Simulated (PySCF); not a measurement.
Positional isomers: thiophene hydroxy+boryl. All species are isolated molecules in the gas phase. One relaxed conformer stands for each flexible species; it need not be the lowest. Strings in code marks are SMILES.

The brightest of the four lowest singlets (TDA) from two functionals at the same geometries (PBE0-D3(BJ)/def2-SVP), both in PySCF: PBE-D3(BJ)/def2-TZVP and ωB97X-D3(BJ)/def2-TZVP. The brightest state is picked separately for each functional and need not have the same character in both, so a difference can reflect a change of state as well as a shift in energy. Excitations are Tamm–Dancoff values on a coarser integration grid. The basis has no diffuse functions, so Rydberg states are missing or too high.

| species | PBE-D3(BJ)/def2-TZVP (eV) | ωB97X-D3(BJ)/def2-TZVP (eV) |
|---|---|---|
| `Bc1ccc(O)s1` | 4.53 | 4.81 |
| `Bc1ccsc1O` | 4.98 | 4.87 |
| `c1c(csc1O)B` | 4.88 | 5.59 |
| `Bc1sccc1O` | 4.95 | 4.82 |

Over these rows, drawn at random from the members with no instability flagged (it was tested for open shells, ions and some series alone), PBE minus ωB97X-D3(BJ): mean -0.19 eV, from -0.71 eV to +0.13 eV.
